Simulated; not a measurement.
Rf3+, 101 electrons, occupied as [Rn] 5f14 7s1 (the NIST ground configuration). Method: Dirac Kohn-Sham, PBE, spin-unpolarised, spherical densities, finite nucleus; Fermi nuclear charge, rms radius 5.95 fm (estimated from 0.836 A^(1/3) + 0.57 fm); computed with a radial shooting solver on a logarithmic mesh with Libxc functionals.

Normalised radial functions P(r) = r R(r) (large component), r in bohr:

r	5f5/2
0.001959	0.0000
0.002655	0.0000
0.003628	0.0000
0.004956	0.0000
0.00677	0.0001
0.009249	0.0003
0.01254	0.0008
0.01713	0.0024
0.0234	0.0067
0.03196	0.0180
0.04367	0.0455
0.05918	0.1036
0.08085	0.2158
0.1104	0.3870
0.1509	0.5646
0.2045	0.6067
0.2794	0.3465
0.3817	-0.2335
0.5214	-0.8546
0.7123	-1.1360
0.9654	-0.9960
1.319	-0.6469
1.802	-0.3212
2.462	-0.1181
3.363	-0.0293
4.558	-0.0044
6.226	-0.0003
8.506	0.0000

5f5/2: eigenvalue -47.152 eV, 1 radial node at r = 0.341 bohr, <r> = 0.922 bohr, 90 % of the charge inside 1.44 bohr.

Timing: the run behind this took 0.29 s of wall time on one thread of Arm Neoverse N1. The host was shared, so the time is rough.
